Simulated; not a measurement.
The bohrium ion Bh+, 106 electrons, occupied as [Rn] 5f14 6d4 7s2. Method: scalar-relativistic Kohn-Sham, PBEsol, spin-polarised, spherical densities, point nucleus; open shells are filled with parallel spins first (spin-orbit coupling, left out, can overturn this in heavy ions); computed with a radial shooting solver on a logarithmic mesh with Libxc functionals.

Local quantities along the radius. ELF = 1/(1 + alpha^2) is the electron localisation function; alpha = (tau - tau_W)/tau_unif compares the Pauli kinetic energy density with that of the uniform gas (summed over spins); r v_xc is r times the local exchange-correlation potential of spin up (hartree bohr); s = |grad rho|/(2 (3 pi^2)^(1/3) rho^(4/3)) is the reduced gradient; 4 pi r^2 rho is in e/bohr. tau is taken from the large components.

r (bohr)	ELF	alpha	r v_xc	s	4 pi r^2 rho
0.0008759	1.000	0.01622	-0.1741	1.038	46.39
0.001028	1.000	0.01832	-0.1888	0.9650	54.73
0.001197	1.000	0.02077	-0.2045	0.9059	63.69
0.001404	0.999	0.02398	-0.2228	0.8536	74.20
0.001635	0.999	0.02786	-0.2420	0.8126	85.16
0.001918	0.999	0.03313	-0.2638	0.7781	97.53
0.002233	0.998	0.03973	-0.2860	0.7531	109.8
0.002621	0.998	0.04910	-0.3106	0.7347	122.9
0.003051	0.996	0.06138	-0.3349	0.7245	134.9
0.00358	0.994	0.07971	-0.3609	0.7213	146.4
0.004168	0.989	0.1050	-0.3853	0.7252	155.4
0.004891	0.979	0.1449	-0.4102	0.7361	162.0
0.005694	0.960	0.2029	-0.4321	0.7516	164.9
0.006682	0.918	0.2981	-0.4525	0.7702	163.9
0.007779	0.839	0.4386	-0.4689	0.7838	159.5
0.009129	0.696	0.6605	-0.4830	0.7819	152.3
0.01063	0.529	0.9432	-0.4945	0.7478	145.0
0.01247	0.390	1.252	-0.5081	0.6611	139.9
0.01452	0.334	1.412	-0.5292	0.5351	140.6
0.01704	0.363	1.324	-0.5706	0.3974	149.4
0.01984	0.466	1.070	-0.6304	0.3100	165.6
0.02328	0.609	0.8016	-0.7048	0.2835	188.0
0.0271	0.712	0.6363	-0.7734	0.3081	208.1
0.0318	0.753	0.5722	-0.8326	0.3644	220.2
0.03702	0.722	0.6209	-0.8694	0.4276	217.8
0.04344	0.600	0.8169	-0.8855	0.4757	202.1
0.05058	0.437	1.136	-0.8882	0.4588	183.7
0.05935	0.348	1.369	-0.9086	0.3454	174.5
0.0691	0.408	1.204	-0.9832	0.2255	183.3
0.08108	0.573	0.8637	-1.101	0.1977	204.7
0.09439	0.684	0.6795	-1.195	0.2584	218.3
0.1108	0.674	0.6955	-1.238	0.3585	208.1
0.129	0.525	0.9517	-1.220	0.4250	178.3
0.1513	0.348	1.368	-1.188	0.3589	150.3
0.1762	0.375	1.292	-1.255	0.2020	147.3
0.2067	0.575	0.8600	-1.402	0.1677	162.4
0.2407	0.698	0.6575	-1.503	0.2620	166.0
0.2824	0.670	0.7024	-1.496	0.4105	140.2
0.3288	0.481	1.039	-1.386	0.5233	100.5
0.3859	0.296	1.544	-1.270	0.4394	71.09
0.4492	0.383	1.270	-1.330	0.2422	64.16
0.5271	0.595	0.8245	-1.448	0.2296	65.78
0.6137	0.641	0.7480	-1.500	0.3233	61.70
0.7202	0.571	0.8672	-1.469	0.4213	49.87
0.8384	0.489	1.022	-1.402	0.4761	37.44
0.9839	0.464	1.075	-1.343	0.5044	27.14
1.145	0.489	1.021	-1.306	0.5475	19.87
1.344	0.503	0.9932	-1.264	0.6297	13.81
1.565	0.471	1.060	-1.209	0.7184	9.340
1.836	0.421	1.173	-1.145	0.7874	6.066
2.138	0.407	1.206	-1.083	0.8406	4.066
2.509	0.437	1.135	-1.009	0.9581	2.656
2.92	0.458	1.087	-0.9163	1.205	1.663
3.427	0.414	1.190	-0.7708	1.689	0.8855
3.99	0.294	1.550	-0.5968	2.487	0.4062
4.682	0.139	2.489	-0.4702	3.977	0.1434
5.451	0.043	4.720	-0.3950	6.714	0.04202
6.396	0.007	11.53	-0.2796	12.88	0.008556
7.446	0.001	34.01	-0.1639	26.61	0.001353
8.738	0.000	139.6	-0.07827	64.75	0.0001305

On this mesh the ELF has minima near r = 0.015, 0.059, 0.15, 0.39, 2.1 bohr, which separate the shells, and maxima near 0.032 (0.75), 0.094 (0.68), 0.24 (0.70), 0.61 (0.64), 1.3 (0.50), 2.9 (0.46).

Cost: the run behind this needed 0.41 s on one thread (processor not recorded).
